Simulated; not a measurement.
`SCBCl` + `C[SiH3]` → `C[SiH2]BCl` + CH₃SH at 400 K and 1 bar (formal exchange of groups at a B–C bond).

Computed with an electronic-structure code on PBE0-D4/def2-TZVP structures; ΔE is electronic, products minus reactants. CBS: MP2 limit from def2 TZ/QZ plus the TZ coupled-cluster correction, frozen cores. This one scheme is used for every species. One conformer a species, not always the lowest.

| species | CCSD(T)/CBS energy (Eh) | H − E (kJ/mol) | S (J/(mol·K)) |
| --- | --- | --- | --- |
| `SCBCl` | -922.83743 | 158.6 | 361.8 |
| `C[SiH3]` | -330.73916 | 180.9 | 277.1 |
| `C[SiH2]BCl` | -815.33859 | 207.6 | 378.0 |
| CH₃SH | -438.22835 | 138.7 | 269.4 |

H − E and S are ideal-gas, rigid-rotor, harmonic terms from PBE0-D4/def2-TZVP, for one conformer and one mirror image of each species. 1 Eh = 2625.50 kJ/mol, R = 8.31446 J/(mol·K).

**Question.** By hand: ΔE, ΔH, ΔS and ΔG.

**Answer.** ΔE = (-815.33859) + (-438.22835) − (-922.83743) − (-330.73916) = 0.00965 Eh = 25.3 kJ/mol. Δ(H − E) = 207.6 + 138.7 − 158.6 − 180.9 = 6.8, so ΔH = 32.1 kJ/mol. ΔS = 378.0 + 269.4 − 361.8 − 277.1 = 8.5 J/(mol·K). ΔG = 32.1 − 400 × (8.5)/1000 = 28.7 kJ/mol.

**Question.** By hand: the equilibrium constant, and the temperature at which ΔG would vanish if ΔH and ΔS stayed fixed.

**Answer.** log₁₀ K = −ΔG/(RT ln 10) = -3.7. ΔG = 0 at ΔH/ΔS = 3776 K, far beyond where these terms or the molecules hold.

The number of gas molecules stays the same, so ΔS is small and ΔH decides. A doubt of 5 kJ/mol in ΔE shifts log₁₀ K by 0.7 here. Other conformers and mirror images would add mixing entropy, several J/(mol·K) or more a flexible species. Modes under 60 cm⁻¹, often nearly free rotors, make the harmonic entropy too high. These are equilibria of isolated gas molecules and say nothing of rates. Largest T1 diagnostic: 0.012 (customary marks: 0.02 for closed shells, 0.045 for open ones).

Wall-clock times of runs on species here (6 to 10 atoms): PBE0-D4/def2-TZVP relaxation (4 runs), 2.7 s to 2 min each; PBE0-D4/def2-TZVP vibrational analysis (4 runs), 7.5 s to 2.8 min each. They ran on 2 to 4 threads of various Arm Neoverse and Intel Xeon processors. The hosts were shared, and the program was a development build.
